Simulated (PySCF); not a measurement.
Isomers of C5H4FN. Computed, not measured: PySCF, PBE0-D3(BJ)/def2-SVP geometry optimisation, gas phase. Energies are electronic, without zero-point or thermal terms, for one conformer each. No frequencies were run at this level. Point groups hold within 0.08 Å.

**Question.** Rank from lowest to highest electronic energy at this level (kcal/mol).
A. `Fc1ccccn1` (2-fluoropyridine)
B. 3-fluoropyridine (`c1(cccnc1)F`)

**Answer.** A (0.0), B (7.2).

| SMILES | E (Eh) | E rel (kcal/mol) | dipole (D) | point group | A, B, C (MHz) |
| --- | --- | --- | --- | --- | --- |
| Fc1ccccn1 | -346.89965 | 0.0 | 3.11 | Cs | 5907, 2705, 1855 |
| Fc1cccnc1 | -346.88815 | 7.2 | 1.97 | Cs | 5870, 2645, 1823 |

**Question.** How do the relative energies change in single points at PBE0/pcSseg-1 (no added dispersion term) on the same geometries?

**Answer.** 
```
   SMILES  PBE0-D3(BJ)/def2-SVP (kcal/mol)  PBE0/pcSseg-1 (kcal/mol)  shift
Fc1ccccn1                              0.0                       0.0    0.0
Fc1cccnc1                              7.2                       7.0   -0.2
```

Each column counts from its own lowest isomer. The order is unchanged; the largest shift is 0.2 kcal/mol.

Wall time of the runs with 11 atoms in the input: PBE0/pcSseg-1 NMR shielding (2 runs), 14 to 27 s each; PBE0-D3(BJ)/def2-SVP geometry optimisation (2 runs), 59 to 82 s each. They ran on one thread of Intel Xeon at 2.3 GHz (where recorded). Each time covers all that its run computed. Some hosts were shared, so the times are rough.
